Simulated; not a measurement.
The numbers below are computed, except where a source is named.
Valence configurations of neutral actinium (all share [Rn]). Level of theory: Dirac Kohn-Sham, PBE, spin-unpolarised, spherical densities, point nucleus; open shells fill j = l - 1/2 first (a radial shooting solver on a logarithmic mesh with Libxc functionals). Energies are relative to 6d1 7s2; eigenvalues in eV.

valence          E (eV)  e(5f5/2)  e(6d3/2)  e(7p1/2)  e(7s1/2)
6d1 7s2           0.000         -    -2.405         -    -3.897
6d2 7s1           1.565         -    -1.916         -    -3.548
6d1.5 7s1 7p0.5   1.921         -    -2.504    -1.662    -3.996
6d1 7s1 7p1       2.411         -    -3.109    -1.989    -4.443
6d3               3.250         -    -1.549         -         -
6d2.5 7p0.5       3.480         -    -2.057    -1.486         -
5f1 6d2           5.825    -0.281    -3.248         -         -

NIST lists [Rn] 6d1 7s2 as the ground configuration; this level of theory agrees among the configurations tried. The energies are those of spherical spin-averaged densities, not of single terms. No valid solution was reached for [Rn] 5f1 7s2; [Rn] 5f1 6d1 7s1; [Rn] 5f0.5 6d1 7s1.5.

Timing: 10 timed runs behind this (3 unconverged or failed) lasted 0.28 to 2.8 s of wall time each (median 0.3 s), on one thread (processor not recorded).
